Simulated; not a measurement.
The tantalum ion Ta4+, 69 electrons, occupied as [Xe] 4f14 5d1.

All-electron calculation, Dirac Kohn-Sham, XLYP, spin-unpolarised, spherical densities, point nucleus; open shells fill j = l - 1/2 first. Program: a radial shooting solver on a logarithmic mesh with Libxc functionals.

Energy parts (eV):
total: -425171.58
kinetic: 477435.88
electron-nucleus: -1057595.91
Hartree: 163642.49
exchange-correlation: -8654.05

Orbitals (lengths in bohr, moments of r in powers of bohr; <r^-3> diverges for s and p1/2; r(90%) holds 90 % of the orbital's charge):
orbital  occ.  eigenvalue (eV)      <r^2>       <r^4>  r(90%)  <r^-3>
1s1/2       2        -67333.24  0.0004785   6.200e-07  0.0339       -
2s1/2       2        -11595.81   0.007314  0.00009330   0.122       -
2p1/2       2        -11083.14   0.005232  0.00005637   0.108       -
2p3/2       4        -9812.279   0.006435  0.00008120   0.118   15580
3s1/2       2        -2688.412    0.04785    0.003462   0.300       -
3p1/2       2        -2460.806    0.04397    0.003064   0.292       -
3p3/2       4        -2187.213    0.05059    0.004017   0.312    3503
3d3/2       4        -1803.315    0.03931    0.002742   0.285   604.4
3d5/2       6        -1743.725    0.04113    0.002978   0.291   516.5
4s1/2       2        -581.3695     0.2377     0.08221   0.659       -
4p1/2       2        -487.5908     0.2458     0.09035   0.676       -
4p3/2       4        -424.5747     0.2819      0.1188   0.724   807.0
4d3/2       4        -270.6032     0.3096      0.1555   0.776   121.4
4d5/2       6        -259.0311     0.3234      0.1697   0.793   101.6
4f5/2       6         -67.6610     0.5009      0.6020    1.05   17.84
4f7/2       8         -65.6698     0.5182      0.6481    1.07   17.00
5s1/2       2        -114.4463      1.337       2.617    1.57       -
5p1/2       2         -86.9044      1.623       3.974    1.74       -
5p3/2       4         -77.7468      1.888       5.379    1.88   115.8
5d3/2       1         -41.6425      3.439       19.15    2.60   9.898
5d5/2       0         -40.7184      3.594       20.84    2.66   8.213

The highest occupied level is 5d3/2 at -41.642 eV. For comparison, the ionisation energy in NIST's Atomic Spectra Database is 48.27 eV (semi-empirical). In exact Kohn-Sham theory the highest level is minus the ionisation energy, but local and semilocal functionals leave it too shallow, through self-interaction and a potential that decays too fast; potentials with the right tail come closer. The density falls to 0.001 e/bohr^3 at r = 3.08 bohr. Summed over all electrons, <r^2> = 30.18 bohr^2, which gives a Langevin (diamagnetic) susceptibility term of -23.9 x 10^-6 cm^3/mol.

Beside tabulated values, note that spin-unpolarised runs miss the spin-polarisation part of the exchange energy of open shells.

Run time: the run behind this needed 0.17 s (wall time) on one thread (processor not recorded).
